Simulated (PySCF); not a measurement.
Static response to an electric field

Species: In(SMe2)Cl3, C2H6Cl3InS.
Structure used (PBE0-D3(BJ)/def2-SVP), in Å, numbered top down from 1:
```xyz
13
C2H6Cl3InS angstrom
In     0.656    0.721   -1.817
S      0.387    0.617    0.799
C      0.874   -1.106    1.041
C     -1.418    0.509    0.826
H      0.369   -1.744    0.302
H      0.638   -1.412    2.068
H      1.960   -1.145    0.880
H     -1.757   -0.251    0.108
H     -1.755    0.279    1.846
H     -1.789    1.497    0.521
Cl     2.972    0.530   -2.098
Cl    -0.524    2.705   -2.215
Cl    -0.583   -1.252   -2.237
```

Level: wB97X-D/def2-SVPD (PySCF), static field, nuclei fixed, core orbitals frozen in the response. The polarisability tensor in these axes (au):

```
x   125.84  -4.74  -4.48
y    -4.74 120.52  -6.49
z    -4.48  -6.49 118.20
```

Task: Diagonalise the tensor; give its mean and Δα, where Δα² is half the sum of the squared differences of the eigenvalues.

Result: Principal values 110.10, 125.78 and 128.69 au; mean 121.52 au = 18.01 Å³ = 20.04 × 10⁻⁴⁰ C²·m²/J; Δα = 17.32 au (14 % of the mean).

Task: What is the dipole moment, and where does it point?

Result: (-1.46, -1.62, 5.61) D, 6.02 D in size, pointing from the negative to the positive side. Measured along this direction, the outermost atoms are Cl11 at the negative end and H6 and H9 at the positive end.

Task: Rayleigh depolarisation ratio (linearly polarised light, static tensor)?

Result: ρ = 3Δα²/(45ᾱ² + 4Δα²) = 899.5/(664536 + 1199.3) = 0.00135.

Task: In a dilute gas of rigid molecules at 350 K, how does the orientational term μ²/3kT compare with the electronic polarisability?

Result: In Gaussian units μ²/3kT = 249.89 Å³ against 18.01 Å³, a ratio of 13.88; the Debye molar polarisation (4π/3)N_A(α + μ²/3kT) is 675.8 cm³/mol, leaving out the vibrational part.

Task: Find the Langevin capture rate constant for NO+ (29.998 u) meeting this molecule (281.829 u), k = 2.342 × 10⁻⁹ cm³/s × √(α in Å³ / reduced mass in u).

Result: The reduced mass is 27.11 u, so k = 1.91 × 10⁻⁹ cm³/s. The formula leaves out the permanent dipole, which adds to the capture rate.

Task: Estimate the molar refractivity from the static electronic polarisability.

Result: Lorentz–Lorenz: R = (4π/3)N_A α = 2.5225 cm³/(mol·Å³) × 18.01 Å³ = 45.4 cm³/mol, in the limit of long wavelengths.

Isolated species at its PBE0-D3(BJ)/def2-SVP geometry, gas phase. Atoms past krypton carry effective core potentials; spin–orbit coupling is left out.

The TDDFT wB97X-D/def2-SVPD run behind this (13 atoms in its input) took 5.1 min on one thread of Intel Xeon Platinum 8375C, with a peak memory of 1.3 GiB. The host was shared with other jobs, which can slow a run.
